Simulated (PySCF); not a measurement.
C₃H₇Si, charge +1, singlet, at the geometry of the source list (a state made from the parent by changing its charge); M062X/6-31G, TDA in PySCF.

Input for PySCF:
```python
from pyscf import gto, scf, dft, tdscf

mol = gto.Mole()
mol.atom = '''
    C    -0.937200   -0.047200    0.220700
    C    -0.266600    1.191500    0.380400
    Si    1.184500   -0.225500    0.228900
    C    -0.425600   -0.921000   -0.778100
    H    -1.520500   -0.450800    1.038700
    H    -0.496800    1.780100    1.257000
    H    -0.105900    1.811700   -0.495700
    H     2.133600    0.260100   -0.746400
    H     1.508200   -0.918300    1.458100
    H    -0.295600   -0.537300   -1.784700
    H    -0.778000   -1.943200   -0.779000
'''
mol.basis = '6-31g'
mol.charge = 1
mol.spin = 0
mol.verbose = 3
mol.build()

mf = dft.RKS(mol)
mf.xc = 'm062x'
mf.kernel()
td = mf.TDA()
td.nstates = 10
td.kernel()
td.analyze()
```

Output, abridged:

```
converged SCF energy = -407.532061924851
Excitation energies (eV)
[5.47034134 6.46241022 7.25240243 7.77599314 8.43216324 8.63444259
 8.94045595 9.26873831 9.60748193 9.63624826]

** Singlet excitation energies and oscillator strengths **
Excited State   1:      5.47034 eV    226.65 nm  f=0.0829
Excited State   2:      6.46241 eV    191.85 nm  f=0.0358
Excited State   3:      7.25240 eV    170.96 nm  f=0.0013
Excited State   4:      7.77599 eV    159.44 nm  f=0.0033
Excited State   5:      8.43216 eV    147.04 nm  f=0.1857
Excited State   6:      8.63444 eV    143.59 nm  f=0.0392
Excited State   7:      8.94046 eV    138.68 nm  f=0.0036
Excited State   8:      9.26874 eV    133.77 nm  f=0.0381
Excited State   9:      9.60748 eV    129.05 nm  f=0.1852
Excited State  10:      9.63625 eV    128.66 nm  f=0.3765
```
